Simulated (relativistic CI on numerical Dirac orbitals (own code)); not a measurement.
**Electric-dipole lines of Ts XLI**

Method of calculation: Dirac-Coulomb-Breit CI, KLI orbitals optimised for each configuration, model QED, unscaled Slater integrals (own radial code, finite nucleus).

CI space (outside the closed core [Kr] 4d10): 4f14 5s2 5p6 5d9, 4f14 5s2 5p6 5d8 5f, 4f14 5s2 5p5 5d10, 4f14 5s2 5p6 5d8 6s, 4f14 5s2 5p6 5d8 5g, 4f14 5s2 5p5 5d9 5f, 4f14 5s 5p6 5d10, 4f14 5s2 5p6 5d7 5f 6s, 4f14 5s2 5p6 5d8 6p, 4f14 5s2 5p5 5d9 5g, 4f14 5s 5p6 5d9 5f, 4f14 5s2 5p6 5d7 6s 6p, 4f14 5s2 5p6 5d7 5f 5g, 4f14 5s2 5p5 5d9 6s, 4f14 5s2 5p6 5d8 6f, 4f14 5s2 5p6 5d8 7p, 4f13 5s2 5p6 5d10, 4f14 5p6 5d10 5f, 4f14 5p6 5d10 6p, 4f14 5s2 5p6 5d7 6s2, 4f14 5s2 5p6 5d6 5f 6s2, 4f14 5s2 5p6 5d6 5g 6s2, 4f14 5s2 5p5 5d7 5f 6s2, 4f14 5p6 5d10 6s, 4f14 5p5 5d10 5f 6s, 4f14 5p6 5d10 5g, 4f14 5p5 5d10 5f 5g, 4f14 5p6 5d9 6s2, 4f14 5p6 5d8 5f 6s2, 4f14 5p5 5d10 6s2, 4f14 5p6 5d8 5g 6s2, 4f14 5p5 5d9 5f 6s2. Double excitations out of closed p, d and f shells are left out; levels of such configurations are missing from the list, as are those of other unlisted configurations, and high levels can miss mixing partners.

```
λ vac (Å)                              Lower                              Upper   A (s⁻¹)  log gf  S velocity/length
   23.969        4f14 5s2 5p6 5d9 2D_5/2 [1]  4f14 5s2 5p5 5d9 6s 2F°_7/2 [240]  3.96e+12    0.44               0.84
   25.729        4f14 5s2 5p6 5d9 2D_5/2 [1]  4f14 5s2 5p6 5d8 6p 2P°_3/2 [155]  3.65e+12    0.16               0.93
   25.788        4f14 5s2 5p6 5d9 2D_3/2 [2]  4f14 5s2 5p6 5d8 6p 2F°_5/2 [288]  2.72e+12    0.21               0.94
   25.837        4f14 5s2 5p6 5d9 2D_5/2 [1]  4f14 5s2 5p6 5d8 6p 2D°_5/2 [147]  2.35e+12    0.15               0.94
   25.924        4f14 5s2 5p6 5d9 2D_5/2 [1]  4f14 5s2 5p6 5d8 6p 2D°_5/2 [142]  2.45e+12    0.17               0.94
   25.944        4f14 5s2 5p6 5d9 2D_5/2 [1]  4f14 5s2 5p6 5d8 6p 2F°_7/2 [141]  1.72e+12    0.14               0.93
   31.282        4f14 5s2 5p6 5d9 2D_5/2 [1]  4f14 5s2 5p6 5d8 6p 2F°_7/2 [113]  4.00e+12    0.67               0.80
   31.287        4f14 5s2 5p6 5d9 2D_5/2 [1]  4f14 5s2 5p6 5d8 6p 2P°_3/2 [112]  3.91e+12    0.36               0.80
   31.438        4f14 5s2 5p6 5d9 2D_3/2 [2]  4f14 5s2 5p6 5d8 6p 2D°_3/2 [115]  5.95e+12    0.55               0.80
   31.473        4f14 5s2 5p6 5d9 2D_5/2 [1]  4f14 5s2 5p6 5d8 6p 2D°_5/2 [110]  3.17e+12    0.45               0.80
   39.639        4f14 5s2 5p6 5d9 2D_5/2 [1]   4f14 5s2 5p6 5d8 5f 2P°_3/2 [77]  1.26e+13    1.08               0.72
   39.795        4f14 5s2 5p6 5d9 2D_5/2 [1]   4f14 5s2 5p6 5d8 5f 2F°_7/2 [76]  1.23e+13    1.37               0.73
   39.888        4f14 5s2 5p6 5d9 2D_3/2 [2]  4f14 5s2 5p6 5d8 5f 2F°_5/2 [102]  1.29e+13    1.27               0.73
   39.992        4f14 5s2 5p6 5d9 2D_5/2 [1]   4f14 5s2 5p6 5d8 5f 2D°_5/2 [75]  1.12e+13    1.21               0.67
   40.677        4f14 5s2 5p6 5d9 2D_3/2 [2]  4f14 5s2 5p6 5d8 5f 2D°_3/2 [101]  1.01e+13    1.00               0.67
   43.379        4f14 5s2 5p6 5d9 2D_3/2 [2]   4f14 5s2 5p6 5d8 5f 2P°_1/2 [88]  4.79e+12    0.43               0.65
   45.369    4f14 5s2 5p6 5d8 5f 4D°_5/2 [3]   4f14 5s2 5p5 5d9 5f 4D_3/2 [179]  2.14e+12    0.42               0.88
   45.452    4f14 5s2 5p6 5d8 5f 4D°_5/2 [3]   4f14 5s2 5p6 5d8 5g 4F_5/2 [177]  1.21e+12    0.35               0.93
   45.502    4f14 5s2 5p6 5d8 5f 4P°_3/2 [4]   4f14 5s2 5p5 5d9 5f 4D_3/2 [179]  1.81e+12    0.35               0.92
   45.770    4f14 5s2 5p6 5d8 5f 4F°_7/2 [5]   4f14 5s2 5p6 5d8 5g 4F_5/2 [177]  1.18e+12    0.35               0.90
   45.807    4f14 5s2 5p6 5d8 5f 4P°_3/2 [4]   4f14 5s2 5p5 5d9 5f 4P_1/2 [172]  3.83e+12    0.38               0.87
   46.452    4f14 5s2 5p6 5d8 5f 4G°_9/2 [7]   4f14 5s2 5p6 5d8 5g 2G_9/2 [174]  7.64e+11    0.39               0.96
   46.667   4f14 5s2 5p6 5d8 5f 4H°_11/2 [9]   4f14 5s2 5p6 5d8 5g 2G_9/2 [174]  1.12e+12    0.56               0.90
   46.854   4f14 5s2 5p6 5d8 5f 2I°_13/2 [6]  4f14 5s2 5p6 5d8 5g 2I_11/2 [167]  6.83e+11    0.43               0.89
   46.951   4f14 5s2 5p6 5d8 5f 2I°_13/2 [6]  4f14 5s2 5p6 5d8 5g 2H_11/2 [166]  6.95e+11    0.44               0.90
   47.061    4f14 5s2 5p6 5d8 5f 4G°_9/2 [7]  4f14 5s2 5p6 5d8 5g 2H_11/2 [166]  6.55e+11    0.42               1.11
   47.253  4f14 5s2 5p6 5d8 5f 4H°_13/2 [19]  4f14 5s2 5p5 5d9 5f 4G_11/2 [189]  1.57e+12    0.80               0.90
   47.282   4f14 5s2 5p6 5d8 5f 4H°_11/2 [9]  4f14 5s2 5p6 5d8 5g 2H_11/2 [166]  9.44e+11    0.58               1.02
   47.578  4f14 5s2 5p6 5d8 5f 4I°_15/2 [15]  4f14 5s2 5p5 5d9 5f 4H_13/2 [183]  2.13e+12    1.00               0.90
   47.725   4f14 5s2 5p6 5d8 5f 2G°_7/2 [10]   4f14 5s2 5p6 5d8 5g 2H_9/2 [164]  1.07e+12    0.56               1.12
   47.874   4f14 5s2 5p6 5d8 5f 2H°_9/2 [12]  4f14 5s2 5p6 5d8 5g 2I_11/2 [167]  1.17e+12    0.68               1.18
   47.953   4f14 5s2 5p6 5d8 5f 4H°_11/2 [9]  4f14 5s2 5p6 5d8 5g 2I_13/2 [161]  8.23e+11    0.60               1.25
   48.377        4f14 5s2 5p6 5d9 2D_3/2 [2]   4f14 5s2 5p6 5d8 5f 2D°_3/2 [73]  1.22e+12    0.23               0.63
   48.406   4f14 5s2 5p6 5d8 5f 2I°_13/2 [6]  4f14 5s2 5p6 5d8 5g 2K_15/2 [148]  1.43e+12    0.91               1.30
   48.600   4f14 5s2 5p6 5d8 5f 2F°_7/2 [26]   4f14 5s2 5p5 5d9 5f 2G_9/2 [200]  1.92e+12    0.83               1.00
   48.621  4f14 5s2 5p6 5d8 5f 4G°_11/2 [23]  4f14 5s2 5p5 5d9 5f 4G_11/2 [189]  1.28e+12    0.73               0.94
   49.152        4f14 5s2 5p6 5d9 2D_3/2 [2]   4f14 5s2 5p6 5d8 5f 4G°_5/2 [72]  8.77e+11    0.28               0.67
   49.206        4f14 5s2 5p6 5d9 2D_5/2 [1]   4f14 5s2 5p6 5d8 5f 2G°_7/2 [29]  8.40e+11    0.39               0.68
   49.228   4f14 5s2 5p6 5d8 5f 2I°_13/2 [6]  4f14 5s2 5p5 5d9 5f 2H_11/2 [138]  1.29e+12    0.75               0.89
   49.236        4f14 5s2 5p6 5d9 2D_5/2 [1]   4f14 5s2 5p6 5d8 5f 2F°_5/2 [28]  8.84e+11    0.29               0.62
   49.773  4f14 5s2 5p6 5d8 5f 4H°_13/2 [19]  4f14 5s2 5p6 5d8 5g 4I_15/2 [163]  1.22e+12    0.86               1.20
   49.919   4f14 5s2 5p6 5d8 5f 4H°_11/2 [9]   4f14 5s2 5p5 5d9 5f 2G_9/2 [135]  7.65e+11    0.46               0.87
   50.127  4f14 5s2 5p6 5d8 5f 4G°_11/2 [23]  4f14 5s2 5p6 5d8 5g 4H_13/2 [173]  1.22e+12    0.81               1.23
   50.332    4f14 5s2 5p6 5d8 5f 4G°_9/2 [7]   4f14 5s2 5p5 5d9 5f 4F_7/2 [131]  8.83e+11    0.43               0.86
   50.442  4f14 5s2 5p6 5d8 5f 4I°_15/2 [15]  4f14 5s2 5p6 5d8 5g 4K_17/2 [149]  1.39e+12    0.98               1.30
```

Terms are leading LS components. Brackets give the number of a level in order of energy, since labels repeat. The list gives strong lines, with weight on those to low levels, among the lowest 400 of 6510 levels, so that lines to higher ones, which can be the strongest, are missing. Levels whose partners in the same complex of configurations lie outside the list can be far off, and so can their lines. Rates are taken at the computed energies, electric ones in the length gauge. A velocity-to-length ratio far from 1 marks an uncertain rate.

At this charge energies of transitions that change n are usually good to better than 1 %, and those within a shell (Δn = 0) to a few per cent.

LS names give the leading component of a level, which can be under half, so a name can repeat, a term be missing and a line seem to break the LS rules.

The run behind this took 10 s on one thread of Arm Neoverse V2. The host was shared with other jobs.
